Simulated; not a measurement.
Reactions of C2H4SSi (`S[SiH]1C=C1`).

Program: an electronic-structure code. Geometries: PBE0-D4/def2-TZVP. ΔE: electronic, gas phase. CBS: MP2 limit from def2 TZ/QZ plus the TZ coupled-cluster correction, frozen cores. This one scheme is used for every species. Functionals use def2-TZVPP. One conformer a species, not always the lowest.

```tsv
reaction	B2PLYP (eV)	PBE0-D4 (eV)	CCSD/CBS(def2) (eV)	ωB97X-V (eV)	CCSD(T)/CBS(def2) (eV)
`S[SiH]1C=C1` → `S=C1C[SiH2]1`	1.12	1.15	1.26	1.22	1.20
`S[SiH]1C=C1` → `C#C[SiH2]S`	-0.32	0.00	-0.30	-0.13	-0.28
`S[SiH]1C=C1` → `C1=CS[SiH2]1`	-0.63	-0.65	-0.61	-0.62	-0.64
`S[SiH]1C=C1` + `CCN` → `C[SiH]1C=C1` + `NCS`	0.77	0.78	0.79	0.77	0.78
`S[SiH]1C=C1` + H₂O → `O[SiH]1C=C1` + H₂S	-0.46	-0.32	-0.41	-0.44	-0.38
`S[SiH]1C=C1` + HCl → `Cl[SiH]1C=C1` + H₂S	-0.42	-0.37	-0.41	-0.42	-0.39
`S[SiH]1C=C1` → `C#CS[SiH3]`	0.41	0.67	0.51	0.61	0.51
`S[SiH]1C=C1` + H–F → `F[SiH]1C=C1` + H₂S	-0.87	-0.69	-0.81	-0.85	-0.76
`S[SiH]1C=C1` + `O[SiH2][O][AlH2]` → `O[SiH2]O[SiH]1C=C1` + `[AlH2][SH]`	-0.09	-0.10	-0.12	-0.11	-0.10
```

Largest T1 diagnostic: 0.017, for `S=C1C[SiH2]1`.

Wall-clock times of runs on species here: PBE0-D4/def2-TZVP vibrational analysis (17 runs), 0.8 s to 2.7 min each. They ran on 2 threads of various Arm Neoverse and Intel Xeon processors (where recorded). Some shared hosts; development build.
